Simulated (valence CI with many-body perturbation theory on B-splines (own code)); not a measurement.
**Which ion has this spectrum?**

A relativistic CI+MBPT calculation for an atom or ion with 21 electrons gives these levels (eV):

```
   J  Parity       E     g
 3/2    even    0.00  0.75
 5/2    even  165.62  1.05
 3/2    even  173.19  1.14
 9/2    even  176.86  1.01
 7/2    even  178.25  1.02
 1/2    even  180.05  1.76
 5/2    even  211.63  1.19
 7/2    even  341.55  1.13
 9/2    even  347.44  1.12
 3/2    even  354.83  1.08
 1/2    even  358.55  1.54
11/2    even  358.59  1.07
 5/2    even  359.33  1.32
 7/2    even  371.02  1.07
```

The energies are calculated, and their last digits are not significant.

Task: Which is it?
A. Fr66+
B. Ac68+
C. U71+
D. Th69+

Result: B. Ac68+, ground level (3d3/2^3) J=3/2.

Cost: the calculation behind this needed 13 s of wall time on one thread of Intel Xeon at 2.3 GHz. The host was shared, so the time is rough.
